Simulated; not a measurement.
Values are calculated unless marked as measured or tabulated.
Tc VII, configuration [Ar] 3d10 4s1 4p6 4d(3/2: 2, 5/2: 0) (not the ground configuration). Level of theory: Dirac Kohn-Sham, relativistic LDA (MacDonald-Vosko exchange, VWN5 correlation), spin-unpolarised, spherical densities, finite nucleus; Fermi nuclear charge, rms radius 4.4112 fm (a radial shooting solver on a logarithmic mesh with Libxc functionals).

Normalised radial functions P(r) = r R(r) (large component), r in bohr:

```
   r/bohr * 4p3/2 (the largest magnitude, 1.09, reaches the edge; | marks zero)
 0.002562                             *
 0.003309                             *
 0.004309                             *
  0.00561                             *
 0.007247                             *
 0.009437                             |*
  0.01219                             |*
  0.01587                             | *
  0.02067                             |  *
   0.0267                             |   *
  0.03477                             |    *
  0.04491                             |      *
  0.05848                             |        *
  0.07614                             |         *
  0.09836                             |        *
   0.1281                             |    *
   0.1654                            *|
   0.2154                    *        |
   0.2805               *             |
   0.3624                *            |
   0.4718                         *   |
   0.6095                             |         *
   0.7936                             |                      *
    1.033                             |                          *
    1.335                             |                     *
    1.738                             |           *
    2.245                             |    *
    2.924                             |*
    3.807                             *
```

4p3/2: eigenvalue -124.98 eV, 2 radial nodes at r = 0.157, 0.507 bohr, <r> = 1.11 bohr, 90 % of the charge inside 1.61 bohr.

The calculation behind this took 0.14 s of wall time on one thread (processor not recorded).
